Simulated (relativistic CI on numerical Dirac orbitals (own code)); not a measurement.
## Line list: Electric-dipole lines, Cm68+

Calculated at this level of theory: Dirac-Coulomb-Breit CI, separate exchange-only KLI orbitals for each configuration, a model potential for QED, unscaled Slater integrals (own radial code, finite nucleus).

Configuration list (outside the closed core [Ne]): 3s2 3p6 3d10, 3s2 3p6 3d9 4s, 3s2 3p6 3d9 4p, 3s2 3p6 3d9 4d, 3s2 3p5 3d10 4s, 3s2 3p6 3d9 4f, 3s2 3p5 3d10 4p, 3s2 3p6 3d8 4s2, 3s2 3p6 3d8 4s 4p, 3s2 3p5 3d10 4d, 3s2 3p6 3d9 5s, 3s2 3p6 3d8 4s 4d, 3s2 3p6 3d8 4p2, 3s2 3p5 3d10 4f, 3s 3p6 3d10 4s, 3s2 3p5 3d9 4s2, 3s2 3p6 3d9 5p, 3s2 3p6 3d8 4p 4d, 3s2 3p6 3d9 5d, 3s 3p6 3d10 4p, 3s2 3p5 3d9 4s 4p, 3s2 3p6 3d9 5f, 3s2 3p6 3d9 5g, 3s2 3p6 3d8 4d2, 3s2 3p5 3d9 4s 4d, 3s2 3p5 3d9 4p2, 3s 3p6 3d10 4d, 3s2 3p4 3d10 4s2, 3s 3p6 3d9 4s2, 3s2 3p5 3d10 5s, 3s2 3p6 3d9 6s, 3s2 3p5 3d9 4p 4d, 3s 3p6 3d10 4f, 3s2 3p6 3d9 6p, 3s2 3p5 3d10 5p, 3s2 3p6 3d9 6d. Levels of other configurations are missing.

```tsv
λ vac (Å)	Lower	Upper	A (s⁻¹)	gf	Branching (%)
2.1271	3s2 3p6 3d10 1S_0 [1]	3s2 3p6 3d9 5f 1P°_1 [155]	5.16e+14	1.05e+00	89.6
2.2073	3s2 3p6 3d10 1S_0 [1]	3s2 3p6 3d9 5f 1P°_1 [127]	5.07e+14	1.11e+00	89.4
2.6855	3s2 3p6 3d10 1S_0 [1]	3s2 3p5 3d10 4d 1P°_1 [70]	4.12e+14	1.34e+00	98.6
2.8686	3s2 3p6 3d10 1S_0 [1]	3s2 3p6 3d9 4f 1P°_1 [62]	1.28e+15	4.73e+00	99.9
3.0098	3s2 3p6 3d10 1S_0 [1]	3s2 3p6 3d9 4f 1P°_1 [51]	8.85e+14	3.60e+00	99.9
6.3307	3s2 3p6 3d9 4p 3F°_4 [10]	3s2 3p6 3d9 5d 3G_5 [107]	3.02e+13	2.00e+00	90.1
6.7405	3s2 3p6 3d9 4d 3G_4 [17]	3s2 3p6 3d9 5f 3H°_5 [118]	5.59e+13	4.19e+00	92.6
7.0000	3s2 3p6 3d9 4d 3G_5 [25]	3s2 3p6 3d9 5f 3H°_6 [122]	6.04e+13	5.77e+00	99.4
7.0160	3s2 3p6 3d9 4d 3F_4 [28]	3s2 3p6 3d9 5f 3G°_5 [125]	5.13e+13	4.16e+00	84.8
7.7342	3s2 3p6 3d9 4f 3H°_4 [52]	3s2 3p6 3d9 5g 3I_5 [165]	1.04e+14	1.03e+01	96.7
7.7408	3s2 3p6 3d9 4f 3H°_5 [38]	3s2 3p6 3d9 5g 3I_6 [129]	1.04e+14	1.21e+01	96.6
7.7603	3s2 3p6 3d9 4f 3F°_3 [42]	3s2 3p6 3d9 5g 3G_4 [133]	7.32e+13	5.95e+00	67.8
7.7661	3s2 3p6 3d9 4f 3G°_4 [43]	3s2 3p6 3d9 5g 3H_5 [132]	8.80e+13	8.75e+00	81.8
7.7749	3s2 3p6 3d9 4f 3G°_3 [54]	3s2 3p6 3d9 5g 3H_4 [167]	9.22e+13	7.52e+00	86.0
7.8249	3s2 3p6 3d9 4f 3H°_6 [46]	3s2 3p6 3d9 5g 3I_7 [134]	1.06e+14	1.46e+01	99.8
7.8382	3s2 3p6 3d9 4f 3H°_5 [58]	3s2 3p6 3d9 5g 3I_6 [169]	1.06e+14	1.27e+01	99.8
7.8534	3s2 3p6 3d9 4f 3F°_4 [48]	3s2 3p6 3d9 5g 3G_5 [139]	8.75e+13	8.89e+00	82.3
7.8562	3s2 3p6 3d9 4f 3F°_3 [60]	3s2 3p6 3d9 5g 3F_4 [170]	9.13e+13	7.60e+00	89.9
7.8595	3s2 3p6 3d9 4f 3G°_4 [61]	3s2 3p6 3d9 5g 3H_5 [171]	9.80e+13	9.99e+00	92.5
7.8650	3s2 3p6 3d9 4f 3G°_5 [49]	3s2 3p6 3d9 5g 3H_6 [138]	9.50e+13	1.15e+01	89.8
7.8702	3s2 3p6 3d9 4f 1F°_3 [50]	3s2 3p6 3d9 5g 3F_4 [137]	8.15e+13	6.81e+00	76.5
19.403	3s2 3p6 3d9 4p 3F°_3 [5]	3s2 3p6 3d9 4d 3F_3 [20]	3.51e+12	1.39e+00	55.7
19.486	3s2 3p6 3d9 4p 3P°_2 [4]	3s2 3p6 3d9 4d 3D_2 [18]	4.66e+12	1.33e+00	80.6
19.560	3s2 3p6 3d9 4p 3F°_2 [8]	3s2 3p6 3d9 4d 3G_3 [32]	6.09e+12	2.44e+00	99.1
19.585	3s2 3p6 3d9 4p 3F°_3 [5]	3s2 3p6 3d9 4d 3G_4 [17]	6.04e+12	3.13e+00	99.1
21.488	3s2 3p6 3d9 4s 3D_3 [2]	3s2 3p6 3d9 4p 3D°_3 [13]	2.75e+12	1.33e+00	56.5
21.759	3s2 3p6 3d9 4s 3D_2 [7]	3s2 3p6 3d9 4p 3F°_3 [21]	4.74e+12	2.36e+00	100.0
21.774	3s2 3p6 3d9 4s 3D_3 [2]	3s2 3p6 3d9 4p 3F°_4 [10]	4.71e+12	3.01e+00	100.0
21.795	3s2 3p6 3d9 4s 1D_2 [3]	3s2 3p6 3d9 4p 1D°_2 [11]	3.65e+12	1.30e+00	81.2
40.900	3s2 3p6 3d9 4p 3F°_4 [10]	3s2 3p6 3d9 4d 3G_5 [25]	8.68e+11	2.39e+00	99.7
```

Terms are leading LS components. Brackets give the number of a level in order of energy, since labels repeat. The list gives strong lines, with weight on those to low levels, without lines whose two gauges differ by over a factor of 2.5, among the lowest 400 of 2285 levels, so that lines to higher ones, which can be the strongest, are missing. Levels whose partners in the same complex of configurations lie outside the list can be far off, and so can their lines. Rates are taken at the computed energies, electric ones in the length gauge.

At this charge energies of transitions that change n are usually good to better than 1 %, and those within a shell (Δn = 0) to a few per cent.

LS names give the leading component of a level, which can be under half, so a name can repeat, a term be missing and a line seem to break the LS rules.

The run behind this took 4.4 s of wall time on one thread (processor not recorded).
